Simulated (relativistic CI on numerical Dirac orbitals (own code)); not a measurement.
## Level scheme of Bh40+

Computed by Dirac-Coulomb-Breit CI, orbitals from a KLI potential per configuration, a model potential for QED, unscaled Slater integrals (own radial code, finite nucleus).

Configuration list (outside the closed core [Kr] 4d10): 4f14 5s2 5p5, 4f14 5s 5p6, 4f14 5s2 5p4 5d, 4f14 5s2 5p4 5f, 4f14 5s 5p5 5d, 4f14 5s2 5p4 5g, 4f14 5s 5p5 5f, 4f14 5s2 5p3 5d 5f, 4f13 5s2 5p6, 4f14 5s 5p5 5g, 4f14 5s2 5p4 6s, 4f14 5p6 5d, 4f14 5s 5p4 5d2. Double excitations out of closed p, d and f shells are left out; levels of such configurations are missing from the list, as are those of other unlisted configurations, and high levels can miss mixing partners.

The lowest level is 4f14 5s2 5p5 2P°_3/2, with 100 % of that term; Hund's rules for 4f14 5s2 5p5 give 2P° with J = 3/2, in agreement.

| No. | Configuration | Term | J | E (eV) | % | Landé g | Lifetime (s) |
| --- | --- | --- | --- | --- | --- | --- | --- |
| 1 | 4f14 5s2 5p5 | 2P° | 3/2 | 0.000 | 100 | 1.330 |  |
| 2 | 5p4(3P) 5d | 4D | 3/2 | 145.384 | 34 | 1.186 | 1.52e-10 |
| 3 | 5p4(3P) 5d | 4D | 5/2 | 148.033 | 37 | 1.180 | 9.16e-11 |
| 4 | 5p4(3P) 5d | 4P | 1/2 | 148.317 | 50 | 1.703 | 1.44e-11 |
| 5 | 5p4(3P) 5d | 2F | 7/2 | 149.554 | 36 | 1.110 | 7.09e-03 |
| 6 | 5p4(1S) 5d | 2D | 3/2 | 157.106 | 66 | 0.834 | 1.64e-10 |
| 7 | 5p4(1D) 5d | 2F | 7/2 | 178.443 | 49 | 1.250 | 5.38e-06 |
| 8 | 5p4(3P) 5d | 4F | 9/2 | 179.382 | 68 | 1.258 | 6.45e-06 |
| 9 | 5p4(3P) 5d | 2P | 1/2 | 182.895 | 58 | 1.204 | 3.38e-12 |
| 10 | 5p4(1S) 5d | 2D | 5/2 | 190.270 | 55 | 1.211 | 1.82e-10 |
| 11 | 4f14 5s2 5p5 | 2P° | 1/2 | 190.574 | 100 | 0.659 | 1.12e-08 |
| 12 | 5p4(3P) 5d | 2P | 3/2 | 195.575 | 42 | 1.207 | 8.57e-13 |
| 13 | 5p4(3P) 5d | 2D | 5/2 | 199.073 | 59 | 1.183 | 6.05e-13 |
| 14 | 4f14 5s 5p6 | 2S | 1/2 | 295.228 | 90 | 2.000 | 4.13e-13 |
| 15 | 5p4(3P) 5d | 4D | 1/2 | 331.983 | 81 | 0.180 | 1.82e-11 |
| 16 | 5p4(3P) 5d | 4F | 3/2 | 336.073 | 33 | 0.936 | 7.21e-11 |
| 17 | 5p4(3P) 5d | 4F | 5/2 | 338.899 | 49 | 0.986 | 8.16e-12 |
| 18 | 5p4(1D) 5d | 2G | 7/2 | 339.910 | 59 | 1.006 | 2.03e-08 |
| 19 | 5p4(3P) 5d | 2D | 5/2 | 352.488 | 46 | 1.134 | 1.71e-13 |
| 20 | 5p4(1D) 5d | 2S | 1/2 | 352.804 | 34 | 1.786 | 1.26e-13 |
| 21 | 5p4(1D) 5d | 2P | 3/2 | 352.974 | 41 | 1.228 | 1.78e-13 |
| 22 | 5p4(3P) 5d | 4D | 7/2 | 366.819 | 46 | 1.305 | 1.38e-08 |
| 23 | 5p4(3P) 5d | 2P | 3/2 | 369.821 | 50 | 1.295 | 4.80e-11 |
| 24 | 5p4(3P) 5d | 2F | 5/2 | 371.384 | 46 | 1.130 | 9.66e-09 |
| 25 | 5p4(1D) 5d | 2G | 9/2 | 371.711 | 67 | 1.179 | 2.04e-08 |
| 26 | 5p4(1D) 5f | 2F° | 5/2 | 372.839 | 40 | 1.002 | 9.75e-13 |
| 27 | 5p4(1D) 5d | 2D | 5/2 | 373.839 | 52 | 1.267 | 1.21e-10 |
| 28 | 5p4(1D) 5f | 2D° | 3/2 | 374.203 | 40 | 0.856 | 9.58e-13 |
| 29 | 5p4(3P) 5f | 4F° | 7/2 | 375.562 | 42 | 1.119 | 8.70e-13 |
| 30 | 5p4(3P) 5f | 4D° | 1/2 | 376.813 | 66 | 0.218 | 9.35e-13 |
| 31 | 5p4(1D) 5d | 2F | 7/2 | 376.983 | 74 | 1.149 | 1.88e-08 |
| 32 | 5p4(3P) 5f | 2G° | 9/2 | 377.811 | 34 | 1.085 | 7.13e-13 |
| 33 | 5p4(1D) 5f | 2G° | 9/2 | 383.401 | 52 | 1.185 | 9.99e-13 |
| 34 | 5p4(1S) 5f | 2F° | 5/2 | 384.332 | 56 | 0.956 | 8.42e-13 |
| 35 | 5p4(3P) 5f | 4G° | 11/2 | 384.586 | 67 | 1.210 | 9.06e-13 |
| 36 | 5p4(3P) 5f | 2D° | 3/2 | 387.689 | 45 | 1.048 | 1.15e-12 |
| 37 | 5p4(3P) 5d | 2D | 3/2 | 391.218 | 65 | 0.876 | 5.14e-13 |
| 38 | 5p4(3P) 5f | 2F° | 7/2 | 391.638 | 57 | 1.111 | 1.05e-12 |
| 39 | 5p4(3P) 5f | 2D° | 5/2 | 393.430 | 45 | 1.037 | 1.01e-12 |
| 40 | 5p4(3P) 5d | 2P | 1/2 | 394.921 | 66 | 1.104 | 3.89e-13 |
| 41 | 5p4(1S) 5f | 2F° | 7/2 | 395.070 | 64 | 1.145 | 9.92e-13 |
| 42 | 4f14 5s 5p5 5d | 4P° | 1/2 | 440.207 | 90 | 2.411 | 5.13e-13 |
| 43 | 4f14 5s 5p5 5d | 4P° | 3/2 | 444.886 | 56 | 1.462 | 4.66e-13 |
| 44 | 4f14 5s 5p5 5d | 4D° | 5/2 | 448.425 | 44 | 1.243 | 3.95e-13 |
| 45 | 4f14 5s 5p5 5d | 4F° | 7/2 | 448.972 | 47 | 1.209 | 4.24e-13 |

Energies count from the lowest computed level; ° marks odd parity; lifetimes are radiative, by E1, M1, E2, M2, E3 decay to levels of this space only. Percentages are summed over parent terms; the parents shown are those of the largest component, closed shells are left out there.

The mean weight of the leading LS term, summed over parents, in these 45 levels is 55 %, and that of the leading jj configuration (from the same eigenvectors) 96 %, so jj coupling describes them better and the LS labels are nominal.

At this charge energies of transitions that change n are usually good to better than 1 %, and those within a shell (Δn = 0) to a few per cent.

LS names give the leading component of a level, which can be under half, so a name can repeat, a term be missing and a line seem to break the LS rules.

Time and hardware: the run behind this took 1.7 s on one thread of Arm Neoverse N1. The host was shared, so the time is rough.
